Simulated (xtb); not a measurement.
AgCl, charge +2, singlet, at a GFN2-xTB geometry of the parent state (such geometries of metal compounds can be far from the true shape) (a state made from the parent by changing its charge); GFN1-xTB in xtb 6.7.1.

Input for xtb:
```
$ xtb mol.xyz --gfn 1 --chrg 2 --uhf 0 --json

# file mol.xyz
2

Ag    -0.00000000    -0.00000000    -0.58724977
Cl     0.00000000     0.00000000     1.62357288
```

Output, abridged:

```
   ID    Z sym.   atoms
    1   47 Ag     1
    2   17 Cl     2

           -------------------------------------------------
          |                Calculation Setup                |
           -------------------------------------------------

           -------------------------------------------------
          |                 G F N 1 - x T B                 |
           -------------------------------------------------

          ...................................................
          :                      SETUP                      :
          :.................................................:
          :  # basis functions                  20          :
          :  # atomic orbitals                  18          :
          :  # shells                            6          :
          :  # electrons                        16          :
          :  # halogen bonds                     0          :
          :  max. iterations                   250          :
          :  Hamiltonian                  GFN1-xTB          :
          :  restarted?                      false          :
          :  GBSA solvation                  false          :
          :  PC potential                    false          :
          :  electronic temp.          300.0000000     K    :
          :  accuracy                    1.0000000          :
          :  -> integral cutoff          0.2500000E+02      :
          :  -> integral neglect         0.1000000E-07      :
          :  -> SCF convergence          0.1000000E-05 Eh   :
          :  -> wf. convergence          0.2000000E-04 e    :
          :  Broyden damping             0.4000000          :
          :  net charge                          2          :
          :  unpaired electrons                  0          :
          ...................................................

 iter      E             dE          RMSdq      gap      omega  full diag
   1     -6.6292565 -0.662926E+01  0.139E+01    0.43       0.0  T
   2     -6.2332468  0.396010E+00  0.163E+01    0.00       1.0  T
   3     -6.6735658 -0.440319E+00  0.834E+00    0.29       1.0  T
   4     -6.5757110  0.978547E-01  0.718E+00    0.00       1.0  T
   5     -6.6882323 -0.112521E+00  0.326E+00    0.20       1.0  T
   6     -6.7032163 -0.149839E-01  0.156E+00    0.11       1.0  T
   7     -6.7031762  0.400411E-04  0.151E+00    0.11       1.0  T
   8     -6.7073172 -0.414102E-02  0.234E-01    0.07       1.0  T
[...]
         :: total energy              -6.702541328783 Eh    ::
[...]
         3        2.0000           -1.0149633             -27.6186
         4        2.0000           -1.0149633             -27.6186
         5        2.0000           -1.0042101             -27.3259
         6        2.0000           -1.0042101             -27.3259
         7        1.7221           -0.9640742             -26.2338
         8        1.7221           -0.9640742             -26.2338 (HOMO)
         9        0.5559           -0.9614344             -26.1620 (LUMO)
        10                         -0.8749025             -23.8073
        11                         -0.7446509             -20.2630
        12                         -0.7446509             -20.2630
        13                         -0.6205570             -16.8862
        14                         -0.6205570             -16.8862
        15                         -0.6192604             -16.8509
        16                         -0.6039588             -16.4346
        17                         -0.6039588             -16.4346
        18                         -0.4265842             -11.6079
      -------------------------------------------------------------
                  HL-Gap            0.0026398 Eh            0.0718 eV
             Fermi-level           -0.9623414 Eh          -26.1866 eV

  Mulliken/CM5 charges         n(s)   n(p)   n(d)
     1Ag    1.35806  1.42228   0.205  0.248  9.190
     2Cl    0.64194  0.57772   1.965  4.388  0.005

Wiberg/Mayer (AO) data.
largest (>0.10) Wiberg bond orders for each atom

 ---------------------------------------------------------------------------
     #   Z sym  total        # sym  WBO       # sym  WBO       # sym  WBO
 ---------------------------------------------------------------------------
     1  47 Ag   1.170 --     2 Cl   1.170
     2  17 Cl   1.170 --     1 Ag   1.170
 ---------------------------------------------------------------------------

Topologies differ in total number of bonds
Writing topology from bond orders to xtbtopo.mol

 dipole moment from electron density (au)
     X       Y       Z
   0.0000   0.0000  -0.1930  total (Debye):    0.491

           -------------------------------------------------
          | TOTAL ENERGY               -6.702541328783 Eh   |
          | GRADIENT NORM               0.001415219674 Eh/α |
          | HOMO-LUMO GAP               0.071833215029 eV   |
           -------------------------------------------------

normal termination of xtb
```
